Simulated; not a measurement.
Reactions of GeH₆SSi (`S[SiH2][GeH3]`).

Computed with an electronic-structure code on PBE0-D4/def2-TZVP structures; ΔE is electronic, products minus reactants. CCSD(T)/CBS is the MP2 limit (def2-TZVPP, def2-QZVPP) plus CCSD(T) − MP2 in def2-TZVPP, frozen cores. This one scheme is used for every species. DFT in def2-TZVPP. No spin–orbit coupling; open shells (•) take unrestricted orbitals. For Ge outer-core shells are correlated without core-valence functions, which leaves a few kJ/mol of doubt a bond. Scalar relativity is left out up to krypton. One conformer a species, not always the lowest.

| reaction | RPA@PBE/def2-TZVPP (kJ/mol) | PBE0-D4 (kJ/mol) |
| --- | --- | --- |
| `S[SiH2][GeH3]` + H₂ → `[SiH3]S` + GeH₄ | -9 | 3 |
| `S[SiH2][GeH3]` → `[SH]`• + `[SiH2][GeH3]`• | 335 | 364 |
| `S[SiH2][GeH3]` → `[SH][GeH3]` + `[SiH2]` | 235 | 283 |
| `S[SiH2][GeH3]` → `[SiH3]S` + `[GeH2]` | 172 | 201 |
| `S[SiH2][GeH3]` + `C[S][AlH2]` → `CS[SiH2]S` + `[AlH2][GeH3]` | 39 | 37 |

**Question.** Give the CCSD(T)/CBS values in the same order. (Best estimate.)

**Answer.** The calculation gave: -1, 375, 267, 188, 39 kJ/mol.

Largest T1 diagnostic: 0.014, for `[SiH2]`.

Wall times of runs on species here (2 to 10 atoms): PBE0-D4/def2-TZVPP single point (12 runs), 0.05 to 8.5 s each; PBE0-D4/def2-TZVP vibrational analysis (12 runs), 0.15 s to 4.4 min each. They ran on 2 threads of various AMD EPYC and Arm Neoverse processors (where recorded). Some hosts were shared with other jobs. The program was a development build.
